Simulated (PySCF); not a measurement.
cadmium atom (Cd), singlet (core potentials on Cd).

Input for PySCF:
```python
from pyscf import gto, scf, dft
import numpy

mol = gto.M(
    atom='''
Cd    0.00000000    0.00000000    0.00000000
''',
    basis='def2-tzvpd',
    ecp={'Cd': 'def2-tzvpd'},
    verbose=4,
)
print('smallest overlap eigenvalue', numpy.linalg.eigvalsh(mol.intor('int1e_ovlp'))[0])

mf = dft.RKS(mol)
mf.xc = 'm062x'
mf = mf.density_fit(auxbasis='def2-universal-jkfit')
mf.kernel()
```

Problem. What does this run give for the HOMO-LUMO gap, HOMO energy, total energy, number of basis functions?

Solution. 
- HOMO-LUMO gap: 6.85 eV
- HOMO energy: -6.77 eV
- total energy: -167.7095 Eh
- number of basis functions: 40
